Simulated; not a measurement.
Values are calculated unless marked as measured or tabulated.
Yb II, configuration [Xe] 4f12 6s1 6p2 (not the ground configuration).

Code: a radial shooting solver on a logarithmic mesh with Libxc functionals. Model: scalar-relativistic Kohn-Sham, SCAN, spin-polarised, spherical densities, finite nucleus; open shells are filled with parallel spins first (spin-orbit coupling, left out, can overturn this in heavy ions); meta-GGA in the generalised Kohn-Sham scheme; Fermi nuclear charge, rms radius 5.3108 fm.

Energy parts (eV):
total: -382568.72
kinetic: 416847.41
electron-nucleus: -939734.86
Hartree: 148284.71
exchange-correlation: -7965.98

Orbitals (lengths in bohr, moments of r in powers of bohr):
orbital  occ.  eigenvalue (eV)      <r>
1s up       1        -61339.64  0.01966
1s down     1        -61339.60  0.01966
2s up       1        -10442.30  0.08330
2s down     1        -10442.22  0.08330
2p up       3        -9202.890  0.07415
2p down     3        -9202.809  0.07415
3s up       1        -2389.843   0.2165
3s down     1        -2388.663   0.2164
3p up       3        -2013.745   0.2161
3p down     3        -2012.508   0.2161
3d up       5        -1555.340   0.1963
3d down     5        -1554.319   0.1962
4s up       1        -500.8546   0.4867
4s down     1        -498.3616   0.4870
4p up       3        -376.4713   0.5161
4p down     3        -374.0436   0.5166
4d up       5        -212.3066   0.5560
4d down     5        -209.8902   0.5570
4f up       7         -32.5227   0.6967
4f down     5         -30.1084   0.7031
5s up       1         -78.8904    1.165
5s down     1         -78.8725    1.171
5p up       3         -48.8387    1.359
5p down     3         -48.6673    1.354
6s up       1         -15.0762    3.042
6p up       2          -9.3965    3.695

The highest occupied level is 6p up at -9.397 eV. The electron density at the nucleus is 1.085e+06 e/bohr^3 (large components only).

The calculation behind this took 0.35 s (wall time) on one thread (processor not recorded).
